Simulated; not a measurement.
Species: Mo3+. Configuration: [Kr] 4d3 (the NIST ground configuration). Method: scalar-relativistic Kohn-Sham, SCAN, spin-unpolarised, spherical densities, finite nucleus; meta-GGA in the generalised Kohn-Sham scheme; Fermi nuclear charge, rms radius 4.4091 fm; computed with a radial shooting solver on a logarithmic mesh with Libxc functionals.

Local quantities along the radius. ELF = 1/(1 + alpha^2) is the electron localisation function; alpha = (tau - tau_W)/tau_unif compares the Pauli kinetic energy density with that of the uniform gas; r v_xc is r times the local exchange-correlation potential (hartree bohr, multiplicative part alone); s = |grad rho|/(2 (3 pi^2)^(1/3) rho^(4/3)) is the reduced gradient. tau is taken from the large components.

r (bohr),ELF,alpha,r v_xc,s
0.001377,1.000,0.02151,-0.09943,0.6280
0.001836,1.000,0.02170,-0.1171,0.5695
0.002449,0.999,0.02253,-0.1406,0.5287
0.003266,0.999,0.02418,-0.1712,0.5025
0.004322,0.999,0.02694,-0.2088,0.4889
0.005764,0.999,0.03163,-0.2565,0.4864
0.007688,0.998,0.03954,-0.3139,0.4956
0.01025,0.997,0.05355,-0.3805,0.5177
0.01368,0.994,0.08033,-0.4545,0.5552
0.01824,0.982,0.1369,-0.5350,0.6108
0.02433,0.932,0.2696,-0.6342,0.6820
0.03245,0.739,0.5950,-0.7777,0.7393
0.04293,0.410,1.198,-0.9939,0.6830
0.05726,0.315,1.474,-0.7032,0.4416
0.07637,0.531,0.9404,-0.7352,0.2868
0.1019,0.753,0.5730,-1.045,0.3548
0.1359,0.717,0.6283,-1.170,0.5135
0.1812,0.374,1.293,-1.201,0.5534
0.2417,0.340,1.392,-1.081,0.2618
0.3223,0.691,0.6693,-1.433,0.2544
0.4265,0.773,0.5423,-1.472,0.4834
0.5688,0.463,1.078,-1.156,0.7847
0.7587,0.195,2.034,-0.9801,0.5271
1.012,0.673,0.6975,-1.315,0.3492
1.35,0.755,0.5697,-1.291,0.6618
1.8,0.442,1.123,-1.550,1.170
2.401,0.097,3.042,-0.5380,2.099
3.202,0.012,9.171,-0.3723,4.253
4.237,0.001,35.63,-0.1837,11.07
5.651,0.000,281.9,-0.05219,42.67

On this mesh the ELF has minima near r = 0.057, 0.21, 0.76 bohr, which separate the shells, and maxima near 0.12 (0.77), 0.43 (0.77), 1.2 (0.77).

Self-consistent cycle (total energy in hartree, residual of the potential): 1: -4039.815505, 9e+00; 2: -4045.435183, 5e+00; 3: -4047.613526, 8e-01; 4: -4047.641171, 4e-01; 5: -4047.666433, 3e-02; 6: -4047.665733, 1e-02; 7: -4047.665305, 2e-03; 8: -4047.665292, 5e-04; 9: -4047.665290, 2e-04; 10: -4047.665290, 4e-05; 11: -4047.665290, 3e-05; 12: -4047.665291, 2e-05; 13: -4047.665291, 2e-06.

The run behind this took 0.1 s on one thread (processor not recorded).
